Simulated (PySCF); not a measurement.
**Radiative rates from a computed spectrum**

Compound: CH₁₁NOSi₃.
SMILES: `CN[SiH2][SiH2]O[SiH3]`

Method used: TDDFT CAM-B3LYP/def2-SVPD, vertical, gas phase, core orbitals frozen in the response in PySCF 2.14.0, density-fitted response routines. One conformer (not necessarily the lowest) at the PBE0-D3(BJ)/def2-SVP geometry, without solvent, vibrations or thermal averaging. Torsions of this conformer, `[CH3:1][NH:2][SiH2:3][SiH2:4][O:5][SiH3:6]`: C1–N2–Si3–Si4 152°, N2–Si3–Si4–O5 -44°, Si3–Si4–O5–Si6 14°.

Relations used (vacuum, state to state): A = 0.6670 f ν̃² s⁻¹ (ν̃ in cm⁻¹); τ = 1/A; f = (2/3) ΔE |μ|² in atomic units; ∫σ dE = 109.76 f Mb·eV.

These lifetimes count emission to the ground state at the vertical energy alone; relaxation of the geometry and all other decay channels are left out.

Energies and rates of the computed singlets with f of 0.002 or more:

```json
{"state": "S1", "λ (nm)": "223.1", "A (s⁻¹)": "3.46×10⁶"}
{"state": "S2", "λ (nm)": "202.1", "A (s⁻¹)": "2.12×10⁷"}
{"state": "S3", "λ (nm)": "188.8", "A (s⁻¹)": "2.06×10⁷"}
{"state": "S4", "λ (nm)": "184.7", "A (s⁻¹)": "7.59×10⁷"}
{"state": "S5", "λ (nm)": "183.9", "A (s⁻¹)": "5.09×10⁷"}
{"state": "S6", "λ (nm)": "174.9", "A (s⁻¹)": "1.92×10⁷"}
{"state": "S7", "λ (nm)": "173.5", "A (s⁻¹)": "1.17×10⁸"}
{"state": "S8", "λ (nm)": "172.1", "A (s⁻¹)": "5.54×10⁷"}
{"state": "S9", "λ (nm)": "169.9", "A (s⁻¹)": "1.01×10⁸"}
{"state": "S10", "λ (nm)": "164.9", "A (s⁻¹)": "3.88×10⁷"}
```

Which f and |μ| stand behind these rates?

f = A / (0.6670 ν̃²), and |μ| follows from f:

| state | f | \|μ\| (D) | τ | main configurations (H = HOMO, L = LUMO) |
| --- | --- | --- | --- | --- |
| S1 | 0.0026 | 0.35 | 290 ns | H→L (74%), H→L+1 (18%) |
| S2 | 0.013 | 0.75 | 47 ns | H→L+1 (62%), H-1→L (13%), H→L (13%) |
| S3 | 0.011 | 0.67 | 48 ns | H→L+3 (42%), H→L+2 (17%), H-1→L (11%) |
| S4 | 0.039 | 1.24 | 13 ns | H→L+2 (40%), H→L+3 (30%), H-1→L (8%) |
| S5 | 0.026 | 1.00 | 20 ns | H-1→L (59%), H→L+2 (21%), H→L+1 (9%) |
| S6 | 0.0088 | 0.57 | 52 ns | H-2→L (75%) |
| S7 | 0.053 | 1.40 | 8.5 ns | H→L+4 (36%), H→L+6 (26%), H-1→L+1 (13%) |
| S8 | 0.025 | 0.95 | 18 ns | H-1→L+1 (43%), H→L+4 (14%), H-1→L+3 (13%) |
| S9 | 0.044 | 1.26 | 9.9 ns | H→L+6 (54%), H→L+4 (19%) |
| S10 | 0.016 | 0.74 | 26 ns | H→L+5 (29%), H→L+7 (13%), H→L+4 (10%) |

What is the integrated cross-section of all computed states together?

Σf = 0.237 over S1 to S10, so 109.76 × Σf ≈ 26 Mb·eV.

By what factor does the largest A in the list exceed the smallest?

S7 has 34 times the rate of S1.

Suppose S1 emitted 0.3 eV lower with the same transition dipole. How would A change?

At fixed |μ|, A goes as the cube of the energy: (5.26/5.56)³ = 0.85, which makes τ about 340 ns.

All these states lie below the vertical ionisation energy of 8.80 eV (ΔSCF).

The TDDFT CAM-B3LYP/def2-SVPD run behind this (17 atoms in its input) took 2.6 min of wall time on one thread (processor not recorded).
